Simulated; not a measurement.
Program: an electronic-structure code. Geometries: PBE0-D4/def2-TZVP. ΔE: electronic, gas phase. CCSD(T)/CBS is the MP2 limit (def2-TZVPP, def2-QZVPP) plus CCSD(T) − MP2 in def2-TZVPP, frozen cores. DFT in def2-TZVPP. Elements past krypton have def2 core potentials. For In outer-core shells are correlated without core-valence functions, which leaves a few kJ/mol of doubt a bond. One conformer a species, not always the lowest.

Consider the substitution at a C–Si bond: `CO[Si](F)(C#N)OC` + `[OH][InH][F]` → `N#C[O][InH][F]` + `CO[SiH](F)OC`.

`CO[Si](F)(C#N)OC`:

```xyz
14

C    -0.659    1.826    1.473
O     0.257    1.733    0.396
Si    0.467    0.482   -0.579
F     1.656    0.824   -1.554
C    -1.013    0.221   -1.655
N    -1.962    0.021   -2.276
O     0.718   -0.869    0.253
C     0.790   -2.194   -0.244
H    -1.690    1.790    1.110
H    -0.492    2.782    1.967
H    -0.500    1.018    2.191
H    -0.036   -2.406   -0.928
H     1.738   -2.357   -0.761
H     0.727   -2.872    0.607
```

`[OH][InH][F]`:

Cartesian coordinates in Å:
```
O -0.695 0.182 -1.257
In 0.280 -0.011 0.440
F 1.452 1.533 0.577
H -1.310 -0.534 -1.432
H 0.273 -1.169 1.672
```

`N#C[O][InH][F]`:

```xyz
6

N    -2.440    0.514    1.087
C    -1.287    0.496    0.977
O    -0.020    0.499    0.897
In    1.099   -0.291   -0.596
F    -0.119   -1.048   -1.870
H     2.766   -0.170   -0.494
```

`CO[SiH](F)OC`:

```xyz
13

C    -0.687    2.067    0.664
O    -0.400    0.686    0.625
Si   -0.747   -0.324   -0.598
F    -0.253    0.367   -1.951
O     0.008   -1.726   -0.347
C     1.366   -1.901    0.004
H    -1.766    2.247    0.699
H    -0.270    2.586   -0.205
H    -0.239    2.482    1.569
H    -2.183   -0.601   -0.751
H     2.020   -1.669   -0.842
H     1.510   -2.946    0.281
H     1.640   -1.267    0.851
```

(1) Is it downhill or uphill in electronic energy at CCSD(T)/CBS, and by how much? (Best estimate.)

(2) What do these levels give: r2SCAN-D4, PBE0-D4, ωB97X-V, HF/def2-TZVPP, CCSD(T)/def2-TZVPP, SCS-MP2/def2-QZVPP? (An estimate is asked.)

Largest T1 diagnostic among the species: 0.017.

## Answers

(1) The calculation gave: Uphill: ΔE = +23.6 kcal/mol.

(2) The calculation gave: r2SCAN-D4 18.7, PBE0-D4 18.1, ωB97X-V 19.5, HF/def2-TZVPP 17.6, CCSD(T)/def2-TZVPP 22.5, SCS-MP2/def2-QZVPP 23.7 kcal/mol.

The D4 term adds +1.0 kcal/mol with B3LYP and +0.6 kcal/mol with PBE0; it sums over pairs of atoms, weighted by their polarisabilities, and B3LYP, whose exchange is more repulsive, gets the larger term. In def2-TZVPP, CCSD(T) changes the Hartree–Fock value by +4.9 kcal/mol (the triples alone add +0.2 kcal/mol) and MP2 changes it by +6.1 kcal/mol.

B3LYP here is the variant with VWN-RPA as its local correlation; programs differ in this.

Wall times of runs on species here (5 to 14 atoms): PBE0-D4/def2-TZVPP single point (4 runs), 1.5 to 24 s each on 2 threads, plus one NVIDIA H100 GPU for 2 of the runs; r2SCAN-D4/def2-TZVPP single point (4 runs), 2.1 to 30 s each on 2 threads, plus one NVIDIA H100 GPU for 2 of the runs; wB97X-V/def2-TZVPP single point (4 runs), 3.3 to 34 s each on 2 threads, plus one NVIDIA H100 GPU for 2 of the runs; MP2/def2-QZVPP single point (3 runs), 9 to 30 s each on 2 threads, plus one NVIDIA H100 GPU for 2 of the runs; PBE0-D4/def2-TZVP relaxation (4 runs), 9 s to 2.5 min each on 2 threads, plus one NVIDIA H100 GPU for 2 of the runs; PBE0-D4/def2-TZVP vibrational analysis, 2.2 min on 2 threads. They ran on AMD EPYC 7R13 or Arm Neoverse V1 (where recorded). Some hosts and some GPUs were shared, and the program was a development build.
